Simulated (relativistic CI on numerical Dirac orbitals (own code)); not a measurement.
**Fl LI: sensitivity of the levels to the model**

Base calculation: Dirac-Coulomb-Breit CI, orbitals from a KLI potential per configuration, model QED (radiative potential, 1s self-energy scaled to tabulated hydrogen-like ionisation energies up to Z = 110 and extrapolated), unscaled Slater integrals.

Configurations in the expansion (outside the closed core [Kr] 4d10): 4f14.5s2.5p2, 4f14.5s2.5p.5d, 4f14.5s.5p3, 4f14.5s2.5d2, 4f14.5p4, 4f14.5s2.5p.5f, 4f14.5s.5p2.5d, 4f14.5s2.5p.5g, 4f14.5s2.5f2, 4f14.5s.5p2.5f, 4f14.5p2.5d2, 4f12.5s2.5p4, 4f14.5s2.5d.5f, 4f14.5s.5p2.5g, 4f14.5s2.5p.6s, 4f14.5s2.5g2, 4f13.5s2.5p3, 4f14.5s.5p.5d2, 4f14.5p3.5d, 4f14.5s2.5d.6s, 4f13.5s.5p4, 4f14.5p2.5f2, 4f14.5s2.5d.5g, 4f14.5s2.5p.6p, 4f14.5s.5p.5d.5f, 4f14.5p3.5f, 4f14.5s2.5f.6s, 4f14.5p2.5g2, 4f14.5s.5p.5d.6s, 4f13.5s2.5p.5d2, 4f14.5p3.6s, 4f14.5s2.5f.5g, 4f13.5s.5p3.5d, 4f14.5s2.5p.6d, 4f14.5s.5p2.6s, 4f13.5s2.5p2.5d. Levels of other configurations are missing.

Variants: (1) Breit term removed. Shifts of the energy above 4f14.5s2.5p2 3P_0, in eV, for the lowest level and the first level of each name with at least 55 % of one term (blank where a level changes its place among those of its configuration and J or its character, or is not in the variant):

```tsv
Level	Base	Δ(1)
4f14.5s2.5p2 3P_0	0.000	0.000
4f14.5s2.5p2 3P_1	302.015	+3.069
4f14.5s2.5p2 1D_2	305.599	+3.101
4f14.5s2.5p.5d 3F°_2	478.747	+3.508
4f14.5s2.5p2 3P_2	610.656	+6.127
4f14.5s2.5p2 1S_0	619.133	+6.106
4f14.5s.5p3 3D°_3	724.780	+4.196
4f14.5s.5p3 3P°_0	729.388	+4.103
4f14.5s.5p3 1D°_2	738.005	+4.212
4f14.5s2.5p.5f 3G_3	751.175	+4.710
4f14.5s2.5p.5d 3P°_0	795.814	+6.561
4f14.5s2.5p.5d 3P°_1	796.297	+6.624
4f14.5s2.5p.5d 3F°_4	835.622	+7.345
4f13.5s2.5p3 3D_1	837.500	-0.711
```

At this charge energies of transitions that change n are usually good to better than 1 %, and those within a shell (Δn = 0) to a few per cent.

Ionisation energy from the two ground configurations alone: base 2479.03 eV; Breit term removed 2484.67 eV.

LS names give the leading component of a level, which can be under half, so a name can repeat, a term be missing and a line seem to break the LS rules.

Of two timed runs behind this, the shorter took 3 s of wall time and the longer 4.2 s, on one thread (processor not recorded).
